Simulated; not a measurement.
## Worked example: C3H10Ge + CHClF2 → C2H7ClGe + C2H4F2

Species: C3H10Ge `C[CH2][GeH2][CH3]`, singlet; CHClF2 (difluorochloromethane) `FC(F)Cl`, singlet; C2H7ClGe `C[CH2][GeH2][Cl]`, singlet; C2H4F2 (1,1-difluoroethane) `CC(F)F`, singlet. The partners trade CH3 for Cl: Ge–CH3 and C–Cl bonds give way to Ge–Cl and C–CH3.

Shapes, held fixed at every level: PBE0-D4/def2-TZVP. Flexible molecules stand in one conformer, not always the lowest. Programs: an electronic-structure code. The zero-point and thermal change to 298 K, harmonic and unscaled (PBE0-D4/def2-TZVP), is +5.1 kJ/mol.

At CCSD(T)/def2-TZVPP; 1 Eh = 2625.50 kJ/mol:

| species | energy (Eh) |
| --- | --- |
| C3H10Ge | -2195.726670 |
| CHClF2 | -697.839238 |
| C2H7ClGe | -2615.655730 |
| C2H4F2 | -277.960991 |

Task: Work out ΔH(298 K) of the reaction at this level.

Result: 
1. Products less reactants: (-2615.655730) + (-277.960991) − [(-2195.726670) + (-697.839238)] = -0.050813 Eh = -133.4 kJ/mol.
2. With the thermal change: -133.4 + (+5.1) = -128.3 kJ/mol.

Other levels give -162.6 (HF/def2-SVP) to -128.2 kJ/mol (r2SCAN-D4/def2-TZVPP). No measured value is set beside it here. Relativity is left out for Ge. Outer-core shells of Ge are correlated in most correlated rows, in sets that cover them unevenly.

Run times: 24 timed runs behind this (inputs of 5 to 14 atoms) took 0.95 s to 2.5 min of wall time each (median 6.3 s), on 2 to 4 threads (processor not recorded). Among them: CCSD(T)/def2-SVP single point (4 runs), 0.95 to 6 s each; PBE0-D4/def2-TZVP vibrational analysis (4 runs), 28 s to 2.5 min each. The times give a sense of scale, and aren't a controlled comparison. The program was a development build.
